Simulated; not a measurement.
Results of a calculation; reference values are marked as such.
Br4+, 31 electrons, occupied as [Ar] 3d10 4s2 4p1. Code: a radial shooting solver on a logarithmic mesh with Libxc functionals. Model: scalar-relativistic Kohn-Sham, PW91, spin-polarised, spherical densities, point nucleus; open shells are filled with parallel spins first.

Radial electron density D(r) = 4 pi r^2 rho(r):

r (bohr),D(r) (e/bohr),spin D(r)
0.002842,2.922,-0.0000422
0.003731,4.646,-0.0000640
0.004858,7.152,-0.0000906
0.006377,10.88,-0.000116
0.00837,16.02,-0.000110
0.01099,22.58,0.00000757
0.01442,30.10,0.000437
0.01893,37.33,0.00163
0.02484,42.32,0.00450
0.03261,43.19,0.0106
0.04246,40.06,0.0216
0.05574,36.09,0.0392
0.07316,36.84,0.0596
0.09603,44.24,0.0701
0.126,51.27,0.0528
0.1654,47.64,0.00998
0.2172,34.92,-0.00663
0.285,28.03,0.0615
0.3712,32.34,0.154
0.4872,34.41,0.124
0.6395,24.72,0.000349
0.8394,12.04,0.0874
1.102,5.357,0.480
1.446,3.145,0.775
1.898,1.626,0.595
2.491,0.4663,0.217
3.244,0.06675,0.0385
4.258,0.003273,0.00236

D(r) has 3 maxima, at r = 0.0299, 0.134, 0.450 bohr, and minima at 0.0623, 0.285 bohr, inside which lie 2.07, 11.01 electrons.

Timing: the run behind this took 0.16 s (wall time) on one thread (processor not recorded).
